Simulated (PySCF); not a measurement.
O3S, triplet, geometry from GFN2-xTB (a higher spin typed on purpose: for a closed-shell molecule this is an excited state).

Here is a job for PySCF.
```python
from pyscf import gto, scf, solvent

mol = gto.M(
    atom='''
O    -0.64972614   -1.25153793   -0.21775270
S    -0.01021287   -0.00142809    0.28134405
O    -0.74901694    1.19633970   -0.20893163
O     1.41916882    0.05805441   -0.13600378
''',
    basis='6-31g',
    spin=2,
    verbose=4,
)

mf = scf.UHF(mol)
mf = mf.PCM()
mf.with_solvent.method = 'IEF-PCM'
mf.with_solvent.eps = 46.826
mf.with_solvent.lebedev_order = 11
mf.kernel()
```

Problem. What dipole moment does HF/6-31G, IEF-PCM(dimethylsulfoxide) in PySCF give?

Solution. 2.43 D

Problem. What number of basis functions does HF/6-31G, IEF-PCM(dimethylsulfoxide) give?

Solution. 40

Problem. Predict the total energy from HF/6-31G, IEF-PCM(dimethylsulfoxide).

Solution. -621.5459 Eh

These values belong to the state on which the SCF converged, which isn't shown to be the lowest.
